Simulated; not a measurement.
Input for the program:
Input:
```yaml
crystal:
  periodic: [false, false, false]
  atoms:
    - {symbol: C, position_ang: [-0.18079014, -1.61580414, 0.00036893]}
    - {symbol: C, position_ang: [0.56661727, -0.51823197, -0.00249564]}
    - {symbol: C, position_ang: [0.00984574, 0.77832356, 0.00014554]}
    - {symbol: H, position_ang: [-1.25731398, -1.56538366, 0.00488629]}
    - {symbol: H, position_ang: [0.26122400, -2.59764951, -0.00171648]}
    - {symbol: H, position_ang: [1.64864793, -0.55402136, -0.00703253]}
    - {symbol: N, position_ang: [-0.43237074, 1.83590426, 0.00224997]}
basis:
  gaussian:
    orbitals: 6-311G__.json
magnetization: {spin_polarized: false}
correlation: {method: bccd_t}
```
The basis file holds 6-311G** in the JSON format of the Basis Set Exchange. The four core orbitals are not correlated, and correlation energies count from the Hartree–Fock energy.

### Question
Give the coupled-cluster correlation energy (without the perturbative part) at the level BCCD(T)/6-311G** run with an electronic-structure code.

### Answer
-0.5895 Eh

### Question
Predict the total energy from BCCD(T)/6-311G**.

### Answer
-170.4257 Eh

### Question
Predict the MP2 correlation energy from BCCD(T)/6-311G**.

### Answer
-0.5684 Eh

### Question
Estimate the number of basis functions that BCCD(T)/6-311G** returns for this input.

### Answer
90
